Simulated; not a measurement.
(NMe2)2Ti(OSiH2)2O (C4H16N2O3Si2Ti). The state is a triplet with charge 0. Geometry PBE-D4/def2-SVP, that of the neutral singlet; atoms count from 1.

```xyz
28

Ti   -0.138    0.043   -0.047
N     1.305   -0.075    1.184
C     2.561   -0.779    1.060
C     1.155    0.642    2.436
N     0.339   -0.985   -1.560
C     1.025   -0.413   -2.702
C    -0.022   -2.382   -1.697
O    -1.703   -0.510    0.756
Si   -3.129    0.292    1.121
O    -3.026    1.873    0.564
Si   -1.822    2.786   -0.171
O    -0.485    1.811   -0.441
H     3.436   -0.085    1.124
H     2.615   -1.306    0.087
H     2.696   -1.537    1.871
H     1.948    1.417    2.572
H     0.175    1.164    2.481
H     1.203   -0.044    3.317
H     1.230    0.665   -2.534
H     0.420   -0.499   -3.637
H     2.003   -0.920   -2.893
H    -0.678   -2.557   -2.584
H     0.878   -3.032   -1.819
H    -0.574   -2.732   -0.800
H    -3.332    0.322    2.608
H    -4.282   -0.383    0.437
H    -1.454    3.917    0.745
H    -2.345    3.306   -1.478
```

Single mean-field runs in def2-TZVP are fitted with def2-universal-jkfit. At PBE0-D4/def2-TZVP a singlet of charge 0 lies 3.21 eV below the triplet at the same geometry.

Q: Estimate the Mulliken populations from the PBE0/def2-TZVP orbitals of the program.

A: 
| atom | charge (e) | spin (α − β) | d electrons |
| --- | --- | --- | --- |
| Ti1 | 1.16 | 0.93 | 2.38 |
| N2 | -0.23 | 0.73 | – |
| C3 | -0.32 | -0.05 | – |
| C4 | -0.31 | -0.05 | – |
| N5 | -0.43 | 0.15 | – |
| C6 | -0.29 | -0.01 | – |
| C7 | -0.28 | 0.00 | – |
| O8 | -0.66 | 0.03 | – |
| Si9 | 0.48 | 0.00 | – |
| O10 | -0.42 | 0.00 | – |
| Si11 | 0.48 | 0.00 | – |
| O12 | -0.66 | 0.03 | – |
| H13 | 0.15 | 0.04 | – |
| H14 | 0.17 | 0.00 | – |
| H15 | 0.16 | 0.06 | – |
| H16 | 0.16 | 0.05 | – |
| H17 | 0.17 | 0.00 | – |
| H18 | 0.16 | 0.04 | – |
| H19 | 0.14 | 0.00 | – |
| H20 | 0.13 | 0.01 | – |
| H21 | 0.11 | 0.01 | – |
| H22 | 0.12 | 0.01 | – |
| H23 | 0.11 | 0.01 | – |
| H24 | 0.14 | 0.00 | – |
| H25 | -0.07 | 0.00 | – |
| H26 | -0.06 | 0.00 | – |
| H27 | -0.07 | 0.00 | – |
| H28 | -0.06 | 0.00 | – |
Mulliken values depend strongly on the basis.

Q: Where does the spin sit?

A: Summed by element: Ti 0.93, N 0.88, C -0.11, O 0.05, Si 0.01, H 0.24, of 2 unpaired in all. Largest on single atoms: Ti1 0.93, N2 0.73, N5 0.15.

Q: And the Mayer bond orders between heavy atoms (over 0.3)?

A: Ti1–N2 0.52 (1.90 Å); Ti1–N5 0.91 (1.89 Å); Ti1–O8 0.76 (1.84 Å); Ti1–O12 0.76 (1.84 Å); N2–C3 1.00 (1.45 Å); N2–C4 0.97 (1.45 Å); N5–C6 0.96 (1.45 Å); N5–C7 0.96 (1.45 Å); O8–Si9 1.23 (1.68 Å); Si9–O10 1.15 (1.68 Å); O10–Si11 1.15 (1.68 Å); Si11–O12 1.23 (1.68 Å).
